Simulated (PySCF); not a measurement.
Caution: the highest occupied level lies above zero, so it is unbound at this level of theory and its value depends on the basis. Self-interaction error can cause this, but the triplet anion may also be truly unbound.

Cartesian coordinates (Å):
SMILES: [C-]#[N+][Al-][CH3]
```xyz
7

C      2.9878    -0.2052     0.9299
N      2.0222    -0.3941     0.2938
Al     0.4890    -0.7157    -0.7495
C     -1.1386     0.1892     0.0034
H     -1.3652    -0.1777     1.0101
H     -0.9964     1.2738     0.0566
H     -2.0099    -0.0052    -0.6300
```
Charge -1, spin multiplicity 3.

### Question
Predict the total energy and highest occupied spin orbital from PBE0-D3(BJ)/def2-TZVPD (PySCF).

### Answer

```json
{
  "total_energy": "-374.9660 Ha",
  "highest_occupied_spin_orbital": "1.08 eV"
}
```
